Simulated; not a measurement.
Reactions of `[SiH3]N=CN[SiH3]`.

Gas-phase electronic energies from the program, PBE0-D4/def2-TZVP geometries. CBS: MP2 limit from def2 TZ/QZ plus the TZ coupled-cluster correction, frozen cores. This one scheme is used for every species, atoms too. For atomizations the MP2-based limit and the directly extrapolated one differ by several kJ/mol either way, and by 10 to 25 for some Ge, Se and Sn compounds, so smaller differences from it don't rank the levels. Double bonds are as drawn, so ΔE can hold a change between cis and trans. Functionals use def2-TZVPP. Open shells (•) are unrestricted, without spin–orbit coupling. Spin–orbit coupling would lower the free atoms: a little for C, Si. def2 core potentials past Kr. For In outer-core shells are correlated without core-valence functions, so the limit isn't a true one: a few kJ/mol of doubt a bond, and 10 to 20 or more in all where bonds break to atoms. Each species was taken in one conformer, which may not be the lowest.

```csv
reaction,CCSD(T)/CBS(def2) (kJ/mol)
`[SiH3]/N=C\N[SiH3]` + `[CH3][Al]([F])[F]` → `[F][Al]([F])[SiH3]` + `C/N=C/N[SiH3]`,87
`[SiH3]/N=C\N[SiH3]` + H–F → `F/C=N/[SiH3]` + `N[SiH3]`,28
`[SiH3]/N=C\N[SiH3]` → C• + 8 H• + 2 N• + 2 Si•,4447
`[SiH3]/N=C\N[SiH3]` + `BNC=C` → `BN([SiH3])C=C` + `N/C=N/[SiH3]`,?
`[SiH3]/N=C\N[SiH3]` + `C[O][In]([OH])[OH]` → `C[O][In]([OH])[O][SiH3]` + `N/C=N/[SiH3]`,?
`[SiH3]/N=C\N[SiH3]` → `C=N[SiH](N)[SiH3]`,-9
`[SiH3]/N=C\N[SiH3]` → `C=N[SiH2]N[SiH3]`,-68
```

Problem. Fill in the missing values. (Estimate.)

Solution. The calculation gave: `[SiH3]/N=C\N[SiH3]` + `BNC=C` → `BN([SiH3])C=C` + `N/C=N/[SiH3]`: -3.4 kJ/mol; `[SiH3]/N=C\N[SiH3]` + `C[O][In]([OH])[OH]` → `C[O][In]([OH])[O][SiH3]` + `N/C=N/[SiH3]`: -73.3 kJ/mol.

Largest T1 diagnostic: 0.017, for `C[O][In]([OH])[OH]`.

Wall times of runs on species here (2 to 13 atoms): PBE0-D4/def2-TZVPP single point (14 runs), 0.15 to 12 s each on 2 to 4 threads, plus one NVIDIA H100 GPU for one of the runs; PBE0-D4/def2-TZVP vibrational analysis (10 runs), 1.2 s to 3.5 min each on 2 to 4 threads, plus one NVIDIA H100 GPU for one of the runs. They ran on various AMD EPYC, Arm Neoverse and Intel Xeon processors (where recorded). Some hosts and some GPUs were shared, so the times are rough. The program was a development build.
